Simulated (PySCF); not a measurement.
Diatomics of Sn with the halogens

HF with double-zeta basis sets in PySCF, for the lowest determinant that a PBE0 search found; no spin–orbit coupling. De refers to high-spin ground-configuration atoms. A positive dipole means M(−)Sn(+).

```json
{"M": "F", "basis": "x2c-SVPall", "reference": "UHF", "state (unpaired electrons)": "doublet (π ↑)", "Re (Å)": "1.948", "ωe (cm⁻¹)": "630", "De (eV)": "2.82", "μ (D)": "3.05"}
{"M": "Cl", "basis": "x2c-SVPall", "reference": "UHF", "state (unpaired electrons)": "doublet (π ↑)", "Re (Å)": "2.403", "ωe (cm⁻¹)": "355", "De (eV)": "2.51", "μ (D)": "3.14"}
{"M": "Br", "basis": "def2-SVP", "reference": "UHF", "state (unpaired electrons)": "doublet (π ↑)", "Re (Å)": "2.563", "ωe (cm⁻¹)": "241", "De (eV)": "2.23", "μ (D)": "3.28"}
{"M": "I", "basis": "def2-SVP", "reference": "UHF", "state (unpaired electrons)": "doublet (π ↑)", "Re (Å)": "2.774", "ωe (cm⁻¹)": "189", "De (eV)": "1.80", "μ (D)": "3.29"}
{"M": "At", "basis": "def2-SVP", "reference": "UHF", "state (unpaired electrons)": "doublet (π ↑)", "Re (Å)": "2.860", "ωe (cm⁻¹)": "164", "De (eV)": "1.57", "μ (D)": "2.95"}
```

(1) By what factor does the harmonic wavenumber vary along the series?

The rows differ in basis set, which adds steps of its own.

Relativity is treated differently too: F spin-free X2C; Cl spin-free X2C; Br scalar-relativistic core potentials; I scalar-relativistic core potentials; At scalar-relativistic core potentials.

Down a group bonds as a rule get longer and wavenumbers fall, partly through the reduced mass; this series shows no clear exception.

Spin–orbit coupling is left out, which matters for elements this heavy, above all for dissociation energies. Hartree–Fock leaves out correlation, which carries a large part of most bond energies and some tenths to 1 eV of ionisation energies. States were picked by a PBE0 search and need not be the measured ground states.

Answers

(1) At HF it runs from 164 cm⁻¹ (SnAt) to 630 cm⁻¹ (SnF), a factor of 3.84.
